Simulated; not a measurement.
Reactions of C₂H₅NO₂, SMILES `NC(O)=CO`.

Isolated molecules relaxed with PBE0-D4/def2-TZVP; ΔE leaves out vibrations. CCSD(T)/CBS is the MP2 limit (def2-TZVPP, def2-QZVPP) plus CCSD(T) − MP2 in def2-TZVPP, frozen cores. This one scheme is used for every species, atoms too. Double bonds are as drawn, so ΔE can hold a change between cis and trans. Functionals use def2-TZVPP. No spin–orbit coupling; open shells (•) take unrestricted orbitals. Spin–orbit coupling would lower the free atoms: a little for C, O. Each species was taken in one conformer, which may not be the lowest.

| reaction | ωB97X-V (kJ/mol) | r2SCAN-D4 (kJ/mol) | CCSD(T)/CBS(def2) (kJ/mol) |
| --- | --- | --- | --- |
| `N/C(O)=C\O` + H–F → `O/C=C(\O)F` + NH₃ | 17 | 16 | 29 |
| `N/C(O)=C\O` + H–F → `N/C(O)=C\F` + H₂O | 6 | 5 | 11 |
| `N/C(O)=C\O` → `NCOC=O` | -85 | -80 | -73 |
| `N/C(O)=C\O` → 2 C• + 5 H• + N• + 2 O• | 3942 | 3942 | 3936 |
| `N/C(O)=C\O` + HCl → `N/C(Cl)=C\O` + H₂O | -11 | -14 | -19 |
| `N/C(O)=C\O` + CH₃SH → `CS/C=C(/N)O` + H₂O | -75 | -85 | -82 |
| `N/C(O)=C\O` → `COC(=N)O` | -58 | -57 | -47 |
| `N/C(O)=C\O` + H–F → `N/C(F)=C\O` + H₂O | -1 | -1 | 5 |
| `N/C(O)=C\O` → `NC(=O)CO` | -115 | -111 | -104 |
| `N/C(O)=C\O` + `[SiH3]Cl` → `O/C=C(\O)[SiH2]Cl` + NH₃ | -58 | -65 | -68 |

Largest T1 diagnostic: 0.015, for `NCOC=O`.

Wall times of runs on species here: CCSD(T)/def2-TZVPP single point (16 runs), 0.25 s to 5.2 min each. They ran on 2 to 4 threads of various AMD EPYC, Arm Neoverse and Intel Xeon processors (where recorded), plus one NVIDIA H100 GPU for one of the runs. Some shared hosts and GPUs; development build.
